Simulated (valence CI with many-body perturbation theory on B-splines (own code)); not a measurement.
Values are calculated unless marked as measured or tabulated.
# Basis-set convergence for Og LXXXVII

Method: configuration interaction combined with many-body perturbation theory (CI+MBPT): four valence electrons over a frozen Dirac-Fock core [Ar] 3d10, radial functions for each j: 9 s, 9 p, 8 d, 6 f, 3 g, 1 h, with the one-electron correlation potential Σ1 (screened to all orders), the two-electron term Σ2, the three-electron term Σ3, Breit, model QED; selected single and double excitations, second order for the rest, scaled by the run's own slope (own B-spline code, finite nucleus).

The last digits are not significant, and no measured levels were compared; by estimate large intervals hold to a few tenths of a per cent, small ones and those within an open d or f shell to about a per cent. The start configuration was taken from a lighter ion of the sequence.

The reference run has the lowest level (4s^2 4p1/2^2) J=0 and an ionisation energy of 9008.06 eV. Its largest variational space holds 19998 state functions.

Levels are named by their leading jj configuration (3d3/2^4 stands for four electrons in 3d with j = 3/2), which in mixed levels can hold well under half, so a name can repeat and another be missing.

Changed runs:
A. basis 6 s, 6 p, 5 d, 3 f, 1 g
B. basis 5 s, 5 p, 4 d, 2 f

Excitation energies of the reference run in cm⁻¹, and shifts in cm⁻¹:

```
                 Level  Reference      A      B
(4s^2 4p1/2 4p3/2) J=1   10569600   -181   -753
(4s^2 4p1/2 4p3/2) J=2   10625200    -58   -303
(4s 4p1/2^2 4p3/2) J=2   12362400   -151   -646
(4s 4p1/2^2 4p3/2) J=1   12568500    -50   -135
(4s^2 4p1/2 4d3/2) J=2   13140900   -110    -84
(4s^2 4p1/2 4d3/2) J=1   13441400   +185  +1297
(4s 4p1/2^2 4d3/2) J=1   14954000   -151    -33
(4s 4p1/2^2 4d3/2) J=2   15021300    -10   +507
(4s^2 4p1/2 4d5/2) J=2   15076900   -101   +100
(4s^2 4p1/2 4d5/2) J=3   15100200    +37   +660
(4s 4p1/2^2 4d5/2) J=3   16852100   -148    -12
(4s 4p1/2^2 4d5/2) J=2   16975200    +95   +982
Ionisation energy (eV)    9008.06  -0.06  -0.22
```

Timing: 3 timed runs behind this took 23 to 47 s of wall time each, on one thread of Arm Neoverse V1. The hosts were shared with other jobs, which can slow a run.
